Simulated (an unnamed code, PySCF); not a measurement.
C4H8NO (SMILES [CH2]C(=O)N(C)C), doublet (typed; the unrestricted solution is spin-contaminated), geometry from GFN2-xTB. Base run: CCSD(T)/STO-3G (PySCF).

The PySCF input:
```python
from pyscf import gto, scf, cc

mol = gto.M(
    atom='''
C     1.659766   -0.942007   -0.153163
C     0.794344    0.148465    0.134096
O     1.208022    1.205127    0.615242
N    -0.553754   -0.021859   -0.120372
C    -1.467719    1.005559    0.303373
C    -1.128540   -1.214969   -0.685988
H     1.318258   -1.926775   -0.404612
H     2.710339   -0.791437    0.012727
H    -2.066994    1.356350   -0.540332
H    -2.137777    0.632402    1.083308
H    -0.878152    1.831237    0.698931
H    -0.571829   -1.539551   -1.565524
H    -1.158618   -2.035365    0.039508
H    -2.150228   -0.997155   -0.993250
''',
    basis='sto-3g',
    charge=0,
    spin=1,
    verbose=4,
)

mf = scf.UHF(mol)
mf.kernel()

mycc = cc.CCSD(mf)
mycc.kernel()
et = mycc.ccsd_t()
print('E(CCSD(T)) = %.10f' % (mycc.e_tot + et))
```

The same geometry, method and basis name were run in the unnamed code and PySCF, at each program's defaults and at the settings that a row names. The base is PySCF at its defaults. Differences at the defaults can come from grids, fitting, cores and function types together.

```json
[
 {"code and settings": "PySCF, defaults (exact integrals, spherical functions, all electrons correlated)", "ΔE vs base (mEh)": "0.000", "basis functions": "38", "E (Eh)": "-282.16845", "SCF cycles": "19", "SCF-reference dipole (D)": "1.89"},
 {"code and settings": "unnamed code, defaults (factorised integrals, spherical functions, frozen core)", "ΔE vs base (mEh)": "1.968", "basis functions": "38", "E (Eh)": "-282.16648", "SCF cycles": "-", "SCF-reference dipole (D)": "-"},
 {"code and settings": "PySCF, frozen core", "ΔE vs base (mEh)": "1.937", "basis functions": "38", "E (Eh)": "-282.16651", "SCF cycles": "19", "SCF-reference dipole (D)": "1.89"},
 {"code and settings": "unnamed code, high accuracy, frozen core", "ΔE vs base (mEh)": "1.937", "basis functions": "38", "E (Eh)": "-282.16651", "SCF cycles": "-", "SCF-reference dipole (D)": "-"}
]
```

Open shells are given as the SCF converged; they aren't shown to be the lowest states, and a large step between rows can be another state.
